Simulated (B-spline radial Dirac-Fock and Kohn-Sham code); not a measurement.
Scattering functions of No

System: the No atom, [Rn] 5f14 7s1 7p1 (not the ground configuration).

Level of theory: Dirac-Fock densities; a radial B-spline solver. f₀ is the Fourier transform of the spherical electron density, S the Waller-Hartree incoherent function, and s = sin θ/λ. The electron scattering factor follows from the Mott-Bethe formula f_e = 0.023934 Å⁻¹·(Z − f₀)/s².

| s (Å⁻¹) | f₀ | S | f_e (Å) |
| --- | --- | --- | --- |
| 0 | 102.000 | 0.000 | – |
| 0.05 | 100.257 | 2.185 | 16.690 |
| 0.1 | 96.719 | 5.535 | 12.639 |
| 0.15 | 92.521 | 9.009 | 10.083 |
| 0.2 | 87.836 | 12.315 | 8.475 |
| 0.25 | 82.925 | 15.299 | 7.305 |
| 0.3 | 78.064 | 18.032 | 6.365 |
| 0.35 | 73.452 | 20.630 | 5.578 |
| 0.4 | 69.194 | 23.132 | 4.907 |
| 0.45 | 65.322 | 25.532 | 4.335 |
| 0.5 | 61.825 | 27.824 | 3.846 |
| 0.6 | 55.815 | 32.118 | 3.071 |
| 0.7 | 50.863 | 36.088 | 2.498 |
| 0.8 | 46.714 | 39.747 | 2.068 |
| 0.9 | 43.181 | 43.112 | 1.738 |
| 1 | 40.125 | 46.231 | 1.481 |
| 1.1 | 37.436 | 49.147 | 1.277 |
| 1.2 | 35.025 | 51.863 | 1.113 |
| 1.4 | 30.789 | 56.622 | 0.870 |
| 1.6 | 27.104 | 60.470 | 0.700 |
| 1.8 | 23.882 | 63.614 | 0.577 |
| 2 | 21.134 | 66.319 | 0.484 |
| 2.5 | 16.345 | 72.124 | 0.328 |
| 3 | 13.743 | 77.050 | 0.235 |
| 3.5 | 12.050 | 81.067 | 0.176 |
| 4 | 10.561 | 84.182 | 0.137 |
| 5 | 7.892 | 88.509 | 0.090 |
| 6 | 6.107 | 91.452 | 0.064 |

f₀ starts at the number of electrons, 102, and has fallen to half at s ≈ 0.70 Å⁻¹. The sum of ⟨r²⟩ over the electrons is 110.5 bohr². It fixes the forward electron scattering factor, f_e(0) = (a₀/3)Σ⟨r²⟩ = 19.484 Å.

Values without a named source are computed, but for edge energies of neutral atoms, which are taken from tables.
